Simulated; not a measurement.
Born–Oppenheimer molecular dynamics of C₃H₁₀FNSi (16 atoms, charge 0, multiplicity 1). It starts from a relaxed structure.

The calculation used RKS B3LYP-D4/STO-3G.

```yaml
ensemble: NVT, Nosé–Hoover chain
time_step: 1 fs
steps_asked: 166
set_temperature: 50 K
thermostat: time constant 100 fs, chain length 3 (defaults)
seed: 20975
```

Frames 5 fs apart, positions in Å.

Velocities at 30.0 fs (Å/ps):

```
C -1.10 -1.46 -1.83
N 0.32 0.55 0.98
C 0.45 0.65 -1.68
C -0.88 2.13 0.76
F -0.32 -0.78 0.40
Si 0.04 0.05 -0.22
H -8.12 0.99 1.72
H 4.43 7.39 -3.96
H 7.72 4.46 5.01
H 0.38 0.94 -0.48
H 4.19 -13.47 0.41
H -0.37 -9.54 -6.41
H 1.72 3.04 5.77
H 6.68 -4.48 6.94
H 4.69 -7.80 3.09
H -2.56 8.49 5.70
```

```xyz
16
Properties=species:S:1:pos:R:3 time_fs=30.0 energy_less_start_eV=0.032 T=34
C 0.864 0.720 1.782
N 1.085 0.349 0.328
C -0.090 -0.475 -0.208
C 0.353 -1.062 -1.602
F -0.333 -1.585 0.664
Si -1.637 0.663 -0.415
H 1.827 1.073 2.179
H 0.501 -0.126 2.394
H 0.125 1.551 1.834
H 1.917 -0.302 0.331
H -0.461 -1.695 -2.005
H 1.268 -1.683 -1.496
H 0.549 -0.249 -2.290
H -2.695 -0.088 -1.059
H -1.268 1.773 -1.268
H -2.137 1.174 0.837
16
Properties=species:S:1:pos:R:3 time_fs=35.0 energy_less_start_eV=0.068 T=15
C 0.859 0.717 1.770
N 1.085 0.353 0.330
C -0.087 -0.477 -0.209
C 0.348 -1.058 -1.597
F -0.335 -1.587 0.664
Si -1.637 0.664 -0.415
H 1.810 1.082 2.202
H 0.500 -0.124 2.405
H 0.162 1.554 1.858
H 1.917 -0.314 0.334
H -0.420 -1.724 -2.002
H 1.238 -1.688 -1.519
H 0.566 -0.217 -2.302
H -2.670 -0.118 -1.031
H -1.246 1.749 -1.266
H -2.132 1.197 0.846
16
Properties=species:S:1:pos:R:3 time_fs=40.0 energy_less_start_eV=0.042 T=30
C 0.861 0.716 1.771
N 1.086 0.358 0.323
C -0.086 -0.485 -0.197
C 0.347 -1.052 -1.600
F -0.338 -1.585 0.663
Si -1.635 0.664 -0.413
H 1.811 1.063 2.203
H 0.485 -0.116 2.395
H 0.130 1.554 1.851
H 1.897 -0.323 0.349
H -0.444 -1.700 -2.029
H 1.272 -1.661 -1.491
H 0.555 -0.256 -2.302
H -2.675 -0.152 -1.024
H -1.239 1.755 -1.295
H -2.101 1.188 0.827
16
Properties=species:S:1:pos:R:3 time_fs=45.0 energy_less_start_eV=0.068 T=16
C 0.860 0.722 1.781
N 1.087 0.359 0.312
C -0.091 -0.488 -0.186
C 0.350 -1.055 -1.603
F -0.341 -1.583 0.662
Si -1.630 0.661 -0.416
H 1.830 1.048 2.196
H 0.466 -0.135 2.374
H 0.118 1.522 1.821
H 1.897 -0.336 0.361
H -0.457 -1.659 -2.030
H 1.272 -1.621 -1.468
H 0.551 -0.228 -2.330
H -2.666 -0.134 -1.006
H -1.275 1.727 -1.302
H -2.094 1.194 0.865
16
Properties=species:S:1:pos:R:3 time_fs=50.0 energy_less_start_eV=0.040 T=32
C 0.859 0.721 1.784
N 1.090 0.358 0.307
C -0.099 -0.483 -0.189
C 0.351 -1.045 -1.604
F -0.344 -1.585 0.665
Si -1.624 0.657 -0.414
H 1.815 1.061 2.209
H 0.476 -0.142 2.357
H 0.116 1.550 1.826
H 1.894 -0.335 0.353
H -0.446 -1.693 -2.021
H 1.273 -1.656 -1.489
H 0.548 -0.222 -2.278
H -2.697 -0.121 -1.002
H -1.309 1.738 -1.331
H -2.073 1.179 0.839
16
Properties=species:S:1:pos:R:3 time_fs=55.0 energy_less_start_eV=0.061 T=21
C 0.856 0.720 1.775
N 1.091 0.358 0.311
C -0.100 -0.478 -0.202
C 0.350 -1.042 -1.597
F -0.348 -1.587 0.670
Si -1.621 0.653 -0.415
H 1.795 1.081 2.231
H 0.487 -0.142 2.375
H 0.148 1.549 1.859
H 1.897 -0.340 0.333
H -0.413 -1.705 -2.019
H 1.245 -1.665 -1.525
H 0.559 -0.181 -2.276
H -2.712 -0.107 -0.981
H -1.329 1.734 -1.327
H -2.066 1.189 0.853
16
Properties=species:S:1:pos:R:3 time_fs=60.0 energy_less_start_eV=0.037 T=35
C 0.859 0.717 1.770
N 1.090 0.359 0.318
C -0.091 -0.483 -0.209
C 0.350 -1.039 -1.596
F -0.352 -1.583 0.673
Si -1.622 0.652 -0.416
H 1.804 1.068 2.216
H 0.488 -0.121 2.388
H 0.122 1.546 1.860
H 1.898 -0.332 0.332
H -0.442 -1.665 -2.049
H 1.278 -1.642 -1.512
H 0.552 -0.216 -2.277
H -2.713 -0.113 -0.956
H -1.320 1.732 -1.313
H -2.046 1.198 0.858
16
Properties=species:S:1:pos:R:3 time_fs=65.0 energy_less_start_eV=0.057 T=25
C 0.862 0.717 1.772
N 1.084 0.357 0.321
C -0.083 -0.490 -0.203
C 0.354 -1.042 -1.603
F -0.355 -1.576 0.672
Si -1.627 0.651 -0.415
H 1.831 1.055 2.173
H 0.484 -0.129 2.390
H 0.115 1.516 1.819
H 1.909 -0.313 0.350
H -0.456 -1.628 -2.051
H 1.278 -1.617 -1.485
H 0.560 -0.205 -2.307
H -2.724 -0.144 -0.948
H -1.291 1.744 -1.319
H -2.017 1.195 0.846
16
Properties=species:S:1:pos:R:3 time_fs=70.0 energy_less_start_eV=0.046 T=31
C 0.863 0.714 1.777
N 1.080 0.351 0.321
C -0.081 -0.491 -0.195
C 0.360 -1.038 -1.615
F -0.357 -1.569 0.670
Si -1.631 0.651 -0.416
H 1.833 1.076 2.162
H 0.504 -0.138 2.382
H 0.121 1.539 1.811
H 1.921 -0.302 0.352
H -0.442 -1.671 -2.038
H 1.267 -1.665 -1.500
H 0.578 -0.201 -2.282
H -2.701 -0.144 -0.939
H -1.284 1.710 -1.311
H -2.019 1.211 0.879
16
Properties=species:S:1:pos:R:3 time_fs=75.0 energy_less_start_eV=0.052 T=29
C 0.865 0.716 1.776
N 1.081 0.346 0.321
C -0.085 -0.484 -0.195
C 0.367 -1.041 -1.618
F -0.359 -1.566 0.670
Si -1.632 0.651 -0.412
H 1.809 1.100 2.191
H 0.524 -0.139 2.401
H 0.145 1.540 1.856
H 1.913 -0.308 0.323
H -0.414 -1.690 -2.041
H 1.246 -1.695 -1.540
H 0.599 -0.190 -2.284
H -2.714 -0.152 -0.956
H -1.290 1.712 -1.346
H -2.030 1.201 0.840
16
Properties=species:S:1:pos:R:3 time_fs=80.0 energy_less_start_eV=0.035 T=39
C 0.872 0.718 1.778
N 1.084 0.346 0.322
C -0.091 -0.477 -0.206
C 0.372 -1.049 -1.614
F -0.361 -1.567 0.672
Si -1.632 0.650 -0.411
H 1.817 1.098 2.211
H 0.534 -0.122 2.415
H 0.118 1.525 1.883
H 1.908 -0.331 0.306
H -0.435 -1.641 -2.078
H 1.277 -1.676 -1.535
H 0.601 -0.218 -2.301
H -2.709 -0.137 -0.961
H -1.321 1.692 -1.353
H -2.074 1.220 0.854
16
Properties=species:S:1:pos:R:3 time_fs=85.0 energy_less_start_eV=0.048 T=33
C 0.880 0.721 1.787
N 1.088 0.350 0.322
C -0.094 -0.477 -0.216
C 0.373 -1.053 -1.612
F -0.362 -1.568 0.671
Si -1.634 0.650 -0.410
H 1.834 1.090 2.186
H 0.541 -0.134 2.413
H 0.100 1.494 1.851
H 1.894 -0.335 0.334
H -0.448 -1.609 -2.089
H 1.285 -1.657 -1.489
H 0.609 -0.229 -2.299
H -2.707 -0.138 -0.960
H -1.346 1.698 -1.355
H -2.092 1.221 0.832
```

Of the whole run (166 fs, mean temperature of the second half 33 K): The conserved energy stayed within 0.25 meV per atom of its start (net change 0.17 meV per atom), so the integration is sound. The mean temperature of the second half is 34 % below the set value. A run of 0.17 ps of so small a system gives no equilibrium averages. Limits of this set-up: minimal basis.

The run took 6.9 min on 1 thread of Arm Neoverse V2, on a shared host, peak memory 0.1 GiB.
